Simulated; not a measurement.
Values are calculated unless marked as measured or tabulated.
Task: All-electron atom: Am III in [Rn] 5f6 7p1 (not the ground configuration). Code: a radial shooting solver on a logarithmic mesh with Libxc functionals. Model: scalar-relativistic Kohn-Sham, PBEsol, spin-polarised, spherical densities, finite nucleus; open shells are filled with parallel spins first (spin-orbit coupling, left out, can overturn this in heavy ions); Fermi nuclear charge, rms radius 5.9048 fm. Some entries of the table are withheld. Estimate them.

| orbital | occ. | eigenvalue (eV) | <r> (bohr) | <r^2> (bohr^2) |
|---|---|---|---|---|
| 1s up | 1 | -125380.8 | 0.01302 | 0.0002391 |
| 1s down | 1 | -125380.8 | 0.01302 | 0.0002391 |
| 2s up | 1 | -23754.02 | 0.05461 | 0.003555 |
| 2s down | 1 | -23754.00 | 0.05461 | 0.003555 |
| 2p up | 3 | -19527.63 | 0.05132 | 0.003232 |
| 2p down | 3 | -19527.60 | 0.05132 | 0.003232 |
| 3s up | 1 | -6075.101 | 0.1410 | 0.02277 |
| 3s down | 1 | -6074.432 | 0.1410 | 0.02277 |
| 3p up | 3 | -4910.376 | 0.1459 | 0.02472 |
| 3p down | 3 | -4909.677 | 0.1459 | 0.02471 |
| 3d up | 5 | -3945.271 | 0.1329 | 0.02064 |
| 3d down | 5 | -3944.717 | 0.1329 | 0.02063 |
| 4s up | 1 | -1591.342 | 0.3042 | 0.1044 |
| 4s down | 1 | -1590.884 | 0.3042 | 0.1044 |
| 4p up | 3 | -1211.094 | 0.3289 | 0.1228 |
| 4p down | 3 | -1210.697 | 0.3289 | 0.1228 |
| 4d up | 5 | -844.4862 | 0.3406 | 0.1334 |
| 4d down | 5 | -844.0473 | 0.3406 | 0.1334 |
| 4f up | 7 | -462.2417 | 0.3339 | 0.1301 |
| 4f down | 7 | -461.5749 | 0.3338 | 0.1299 |
| 5s up | 1 | -374.4912 | 0.6267 | 0.4389 |
| 5s down | 1 | -372.3127 | 0.6253 | 0.4369 |
| 5p up | 3 | -255.0571 | 0.7070 | 0.5608 |
| 5p down | 3 | -252.2387 | 0.7049 | 0.5576 |
| 5d up | 5 | -133.5962 | 0.8238 | 0.7703 |
| 5d down | 5 | -130.1759 | 0.8212 | 0.7660 |
| 6s up | 1 | -72.0556 | 1.366 | 2.081 |
| 6s down | 1 | -68.6755 | 1.378 | 2.120 |
| 6p up | 3 | -42.9257 | 1.676 | 3.151 |
| 6p down | 3 | -40.3438 | 1.702 | 3.251 |
| 5f up | 6 | -24.0150 | (1) | 1.858 |
| 5f down | 0 | -20.5407 | (2) | 1.981 |
| 7p up | 1 | -12.2315 | 4.169 | 19.25 |

Result: 
(1) 5f up <r> (bohr): 1.239
(2) 5f down <r> (bohr): 1.272

Timing: the run behind this took 0.33 s of wall time on one thread (processor not recorded).
